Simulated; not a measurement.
Results of a calculation; reference values are marked as such.
Question: Coulomb parameter of the 4d shell of the palladium ion Pd2+ in the model configuration [Kr] 4d7 5s1, as a second difference U = [E(n + 0.5) + E(n - 0.5) - 2 E(n)] / (0.5)^2 with all orbitals relaxed. "Bare": the charge of the atom changes with n. "Screened": the 5s shell takes up the change at fixed total charge, which measures U(4d,4d) + U(5s,5s) - 2 U(4d,5s). Code: a radial shooting solver on a logarithmic mesh with Libxc functionals. Model: scalar-relativistic Kohn-Sham, BLYP, spin-unpolarised, spherical densities, point nucleus. Estimate both.

Answer: U(bare) = 13.977 eV, U(screened by 5s) = 2.309 eV, against the Slater integral F0(4d,4d) = 18.537 eV with frozen orbitals.

Timing: 5 timed runs behind this took 0.14 to 0.15 s of wall time each (median 0.15 s), on one thread (processor not recorded).
